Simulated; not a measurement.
## A van 't Hoff estimate for C3H10Ge + CHClF2 ⇌ C2H7ClGe + C2H4F2

Species: C3H10Ge `C[CH2][GeH2][CH3]`, singlet; CHClF2 (difluorochloromethane) `FC(F)Cl`, singlet; C2H7ClGe `C[CH2][GeH2][Cl]`, singlet; C2H4F2 `CC(F)F`, singlet. The partners trade CH3 for Cl: Ge–CH3 and C–Cl bonds give way to Ge–Cl and C–CH3.

The electronic reaction energy at CCSD(T)/def2-TZVPP is -133.4 kJ/mol. Shapes: PBE0-D4/def2-TZVP. Flexible molecules stand in one conformer, not always the lowest. Programs: an electronic-structure code. Enthalpy and entropy come from rigid-rotor, harmonic-oscillator sums on unscaled PBE0-D4/def2-TZVP wavenumbers, ideal gases at 1 bar; R ln 2 is added for the mirror twin of the chiral shape of C3H10Ge, C2H7ClGe. Symmetry numbers: C3H10Ge 1, CHClF2 1, C2H7ClGe 1, C2H4F2 1. R = 8.3145 J/(mol K).

```
T (K)  ΔH (kJ/mol)  ΔS (J/(mol K))
  500       -129.1            -9.0
  700            ?               ?
  900       -130.4           -11.0
```

Task: Work out ln K at 500 and 900 K, and from these estimate it at 700 K.

Result: 
1. 500 K: ΔG = -129.1 − 500 × (-9.0)/1000 = -124.6 kJ/mol; ln K = −ΔG/RT = +29.97.
2. 900 K: ΔG = -130.4 − 900 × (-11.0)/1000 = -120.5 kJ/mol; ln K = −ΔG/RT = +16.10.
3. Slope against 1000/T: (+16.10 − (+29.97))/(1.1111 − 2.0000) = +15.60, that is −ΔH/R with ΔH near -130 kJ/mol.
4. 700 K: ln K = +29.97 + (+15.60) × (1.4286 − 2.0000) = +21.06.

The full sums give ΔH = -129.9 kJ/mol, ΔS = -10.3 J/(mol K), ΔG = -122.7 kJ/mol and ln K = +21.08 at 700 K, so the line is off by -0.02 in ln K; without rounding the miss is -0.02, from the change of ΔH with temperature. The products are favoured over this whole range. An error of 10 kJ/mol in the energy moves ln K by 1.7 at 700 K. Soft modes are treated as harmonic, which can err either way at these temperatures; the lowest are those of C3H10Ge (63 cm⁻¹), C2H7ClGe (67 cm⁻¹), C2H4F2 (234 cm⁻¹). Other conformers aren't counted. Relativity is left out for Ge. Outer-core shells of Ge are correlated, in sets that cover them unevenly.

Wall-clock times with 5 to 14 atoms in the input: CCSD(T)/def2-TZVPP single point (4 runs), 12 s to 2.5 min each; PBE0-D4/def2-TZVP vibrational analysis (4 runs), 28 s to 2.5 min each. They ran on 2 to 4 threads (processor not recorded). This isn't a like-for-like benchmark. The program was a development build.
